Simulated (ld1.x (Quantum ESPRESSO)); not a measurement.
Pseudopotential generation for helium (He): RRKJ, PBE, scalar-relativistic.

ld1.x (Quantum ESPRESSO) 7.5 input, shortened:

```
&input
   title='He', zed=2., rel=1, dft='PBE', iswitch=3,
   config='1s2'
 /
 &inputp
   pseudotype=2, tm=.false., lloc=0,
   nlcc=.false.
 /
1
1S  1  0   2.00   0.00  0.65  0.65  0.0
 &test
   configts(1)='1s2'
 /
```

Results:

```
Cutoffs needed           : 120 Ry and 180 Ry (the cutoffs (Ry, on a coarse ladder) from which the occupation-weighted sum of valence levels, in a spherical-Bessel basis at the reference potential, stays within 10 and 1 mRy of its value at 400 Ry)
Ghost test               : no extra level below or beside the all-electron valence levels (s, p, d, f tested) (spherical-Bessel basis up to 400 Ry, 20 bohr box)
Largest excitation error : +7.0 meV (all-electron minus pseudo) for 1s1, out of 2 test configurations
```

Generation and tests took about 1.8 s on one core of a shared server CPU.
